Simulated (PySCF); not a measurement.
Isomers of C5H11O2P, mass 134.050 u with the commonest isotopes. Theory: PBE0/pcSseg-1 in PySCF (dipole) on a GFN2-xTB geometry, gas phase. One conformer each, none proved a minimum here; rigid rotors.

**Question.** Order these by rotational constant A, largest first.
A. `[CH3:1][O:2][C@@H:3]1[CH2:4][CH2:5][CH2:6][P@H:7]1=[O:8]` with C1–O2–C3–C4 -174°, O2–C3–C4–C5 -91°, C3–C4–C5–C6 -50°, C4–C5–C6–P7 45°, C5–C6–P7–O8 -151°
B. `[CH2:1]=[CH:2][P@@:3](=[O:4])([CH2:5][CH3:6])[CH2:7][OH:8]` with C1–C2–P3–O4 -1°, C2–P3–C5–C6 -74°, C2–P3–C7–O8 175°, P3–C7–O8–H -47°
C. `[CH3:1][O:2][CH2:3][P@@H:4](=[O:5])[CH:6]1[CH2:7][CH2:8]1` with C1–O2–C3–P4 179°, O2–C3–P4–O5 171°, C3–P4–C6–C7 66°
D. `[CH2:1]=[CH:2][P@@:3]([CH3:4])(=[O:5])[CH2:6][O:7][CH3:8]` with C1–C2–P3–C4 -125°, C2–P3–C6–O7 55°, P3–C6–O7–C8 179°
E. `[CH3:1][P:2]1(=[O:3])[CH2:4][CH2:5][O:6][CH2:7][CH2:8]1` with C1–P2–C4–C5 166°, P2–C4–C5–O6 -63°, C4–C5–O6–C7 70°, C5–O6–C7–C8 -70°
F. `[OH:1][CH2:2][P:3]1[CH2:4][CH2:5][O:6][CH2:7][CH2:8]1` with H–O1–C2–P3 61°, O1–C2–P3–C4 166°, C2–P3–C4–C5 -155°, P3–C4–C5–O6 65°, C4–C5–O6–C7 -66°, C5–O6–C7–C8 66°

**Answer.** F (3498 MHz), E (2846 MHz), D (2466 MHz), C (2259 MHz), A (2201 MHz), B (1971 MHz).

**Question.** Order these by rotational constant B, smallest first.
A. `[CH3:1][O:2][CH2:3][P@@H:4](=[O:5])[CH:6]1[CH2:7][CH2:8]1` with C1–O2–C3–P4 179°, O2–C3–P4–O5 171°, C3–P4–C6–C7 66°
B. `[OH:1][CH2:2][P:3]1[CH2:4][CH2:5][O:6][CH2:7][CH2:8]1` with H–O1–C2–P3 61°, O1–C2–P3–C4 166°, C2–P3–C4–C5 -155°, P3–C4–C5–O6 65°, C4–C5–O6–C7 -66°, C5–O6–C7–C8 66°
C. `[CH3:1][O:2][C@@H:3]1[CH2:4][CH2:5][P@@H:6](=[O:7])[CH2:8]1` with C1–O2–C3–C4 -76°, O2–C3–C4–C5 -61°, C3–C4–C5–P6 -30°, C4–C5–P6–O7 -123°, C5–P6–C8–C3 27°
D. `[CH3:1][P:2]1(=[O:3])[CH2:4][CH2:5][O:6][CH2:7][CH2:8]1` with C1–P2–C4–C5 166°, P2–C4–C5–O6 -63°, C4–C5–O6–C7 70°, C5–O6–C7–C8 -70°
E. `[CH2:1]=[CH:2][P@@:3](=[O:4])([CH2:5][CH3:6])[CH2:7][OH:8]` with C1–C2–P3–O4 -1°, C2–P3–C5–C6 -74°, C2–P3–C7–O8 175°, P3–C7–O8–H -47°
F. `[CH3:1][O:2][C@@H:3]1[CH2:4][CH2:5][CH2:6][P@H:7]1=[O:8]` with C1–O2–C3–C4 -174°, O2–C3–C4–C5 -91°, C3–C4–C5–C6 -50°, C4–C5–C6–P7 45°, C5–C6–P7–O8 -151°

**Answer.** B (1114 MHz), C (1170 MHz), A (1268 MHz), D (1438 MHz), E (1472 MHz), F (1706 MHz).

**Question.** Order these by radius of gyration √(Σ m r²/M), largest first.
A. `[CH3:1][O:2][C@@H:3]1[CH2:4][CH2:5][CH2:6][P@H:7]1=[O:8]` with C1–O2–C3–C4 -174°, O2–C3–C4–C5 -91°, C3–C4–C5–C6 -50°, C4–C5–C6–P7 45°, C5–C6–P7–O8 -151°
B. `[OH:1][CH2:2][P:3]1[CH2:4][CH2:5][O:6][CH2:7][CH2:8]1` with H–O1–C2–P3 61°, O1–C2–P3–C4 166°, C2–P3–C4–C5 -155°, P3–C4–C5–O6 65°, C4–C5–O6–C7 -66°, C5–O6–C7–C8 66°
C. `[CH2:1]=[CH:2][P@@:3]([CH3:4])(=[O:5])[CH2:6][O:7][CH3:8]` with C1–C2–P3–C4 -125°, C2–P3–C6–O7 55°, P3–C6–O7–C8 179°
D. `[CH3:1][O:2][C@@H:3]1[CH2:4][CH2:5][P@@H:6](=[O:7])[CH2:8]1` with C1–O2–C3–C4 -76°, O2–C3–C4–C5 -61°, C3–C4–C5–P6 -30°, C4–C5–P6–O7 -123°, C5–P6–C8–C3 27°
E. `[CH2:1]=[CH:2][P@@:3](=[O:4])([CH2:5][CH3:6])[CH2:7][OH:8]` with C1–C2–P3–O4 -1°, C2–P3–C5–C6 -74°, C2–P3–C7–O8 175°, P3–C7–O8–H -47°
F. `[CH3:1][P:2]1(=[O:3])[CH2:4][CH2:5][O:6][CH2:7][CH2:8]1` with C1–P2–C4–C5 166°, P2–C4–C5–O6 -63°, C4–C5–O6–C7 70°, C5–O6–C7–C8 -70°
G. `[CH3:1][O:2][CH2:3][P@@H:4](=[O:5])[CH:6]1[CH2:7][CH2:8]1` with C1–O2–C3–P4 179°, O2–C3–P4–O5 171°, C3–P4–C6–C7 66°

**Answer.** G (2.120 Å), C (2.091 Å), B (2.059 Å), E (1.995 Å), D (1.965 Å), A (1.915 Å), F (1.852 Å).

| SMILES | point group | Ia (u·Å²) | Ib (u·Å²) | Ic (u·Å²) | κ | μa (D) | μb (D) | μc (D) |
| --- | --- | --- | --- | --- | --- | --- | --- | --- |
| C=C[P@@](=O)(CC)CO | C1 | 256.39 | 343.41 | 467.32 | -0.12 | 1.88 | 0.36 | 2.91 |
| CO[C@@H]1CCC[P@H]1=O | C1 | 229.64 | 296.21 | 457.15 | 0.10 | 0.16 | 2.92 | 0.90 |
| OCP1CCOCC1 | C1 | 144.46 | 453.59 | 538.05 | -0.86 | 0.28 | 1.10 | 0.68 |
| COC[P@@H](=O)C1CC1 | C1 | 223.70 | 398.71 | 583.08 | -0.42 | 2.36 | 3.47 | 0.34 |
| C=C[P@@](C)(=O)COC | C1 | 204.91 | 452.34 | 514.52 | -0.82 | 2.96 | 1.53 | 1.69 |
| CP1(=O)CCOCC1 | Cs | 177.56 | 351.41 | 390.59 | -0.81 | 0.34 | 0.01 | 3.14 |
| CO[C@@H]1CC[P@@H](=O)C1 | C1 | 142.88 | 431.91 | 460.89 | -0.94 | 5.26 | 1.06 | 0.56 |

Cost: 7 timed runs behind this (PBE0/pcSseg-1 NMR shielding; inputs of 19 atoms) took 28 s to 1.9 min of wall time each (median 62 s), on one thread of various Arm Neoverse and Intel Xeon processors (where recorded). Some hosts were shared with other jobs, which can slow a run.
